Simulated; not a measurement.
No2+, 100 electrons, occupied as [Rn] 5f12 6d2 (not the ground configuration).

All-electron calculation, scalar-relativistic Kohn-Sham, PBE, spin-polarised, spherical densities, finite nucleus; open shells are filled with parallel spins first (spin-orbit coupling, left out, can overturn this in heavy ions); Fermi nuclear charge, rms radius 5.9 fm (estimated from 0.836 A^(1/3) + 0.57 fm). Program: a radial shooting solver on a logarithmic mesh with Libxc functionals.

Energy parts (hartree):
total: -36540.1415
kinetic: 45155.1873
electron-nucleus: -94435.7582
Hartree: 13310.9421
exchange-correlation: -570.5126

Orbitals (lengths in bohr, moments of r in powers of bohr; r(max) is where P^2 peaks; r(90%) holds 90 % of the orbital's charge):
orbital,occ.,eigenvalue (hartree),<r^2>,<r>,r(90%),r(max)
1s up,1,-5511.110,0.0001927,0.01161,0.0218,0.006633
1s down,1,-5511.110,0.0001927,0.01161,0.0218,0.006633
2s up,1,-1074.548,0.002838,0.04870,0.0765,0.04084
2s down,1,-1074.546,0.002838,0.04870,0.0765,0.04084
2p up,3,-855.6523,0.002706,0.04692,0.0770,0.03612
2p down,3,-855.6507,0.002706,0.04692,0.0770,0.03612
3s up,1,-280.5924,0.01824,0.1261,0.186,0.1166
3s down,1,-280.5801,0.01824,0.1261,0.186,0.1166
3p up,3,-221.2087,0.02052,0.1329,0.199,0.1221
3p down,3,-221.1954,0.02052,0.1329,0.199,0.1221
3d up,5,-177.7086,0.01727,0.1216,0.188,0.1004
3d down,5,-177.6975,0.01727,0.1216,0.188,0.1004
4s up,1,-76.22441,0.08241,0.2703,0.386,0.2584
4s down,1,-76.21589,0.08242,0.2703,0.386,0.2585
4p up,3,-56.91217,0.09938,0.2959,0.426,0.2815
4p down,3,-56.90514,0.09937,0.2959,0.426,0.2815
4d up,5,-40.33269,0.1073,0.3056,0.450,0.2839
4d down,5,-40.32464,0.1073,0.3056,0.450,0.2839
4f up,7,-23.78741,0.1005,0.2945,0.451,0.2421
4f down,7,-23.77504,0.1005,0.2945,0.451,0.2421
5s up,1,-18.38094,0.3325,0.5455,0.768,0.5237
5s down,1,-18.34374,0.3322,0.5451,0.767,0.5234
5p up,3,-12.14753,0.4319,0.6204,0.880,0.5883
5p down,3,-12.10185,0.4314,0.6200,0.880,0.5880
5d up,5,-6.40429,0.5767,0.7129,1.03,0.6537
5d down,5,-6.35333,0.5760,0.7125,1.03,0.6532
5f up,7,-1.16038,1.171,0.9862,1.55,0.7754
5f down,5,-1.10472,1.166,0.9843,1.55,0.7747
6s up,1,-3.23349,1.567,1.184,1.68,1.086
6s down,1,-3.17902,1.563,1.183,1.68,1.086
6p up,3,-1.75825,2.515,1.495,2.16,1.323
6p down,3,-1.69952,2.506,1.492,2.15,1.321
6d up,2,-0.61371,6.332,2.342,3.55,1.897
6d down,0,-0.55280,6.430,2.359,3.58,1.895

The highest occupied level is 6d up at -16.700 eV. Spin moment in Bohr magnetons: 4. The electron density at the nucleus is 1.637e+07 e/bohr^3 (large components only). The spin density at the nucleus is -50.28 e/bohr^3 (1s -0.04, 2s -3.67, 3s -13.39, 4s 14.00, 5s -40.50, 6s -6.66). Summed over all electrons, <r^2> = 57.50 bohr^2, which gives a Langevin (diamagnetic) susceptibility term of -45.5 x 10^-6 cm^3/mol.

The calculation behind this took 0.29 s of wall time on one thread (processor not recorded).
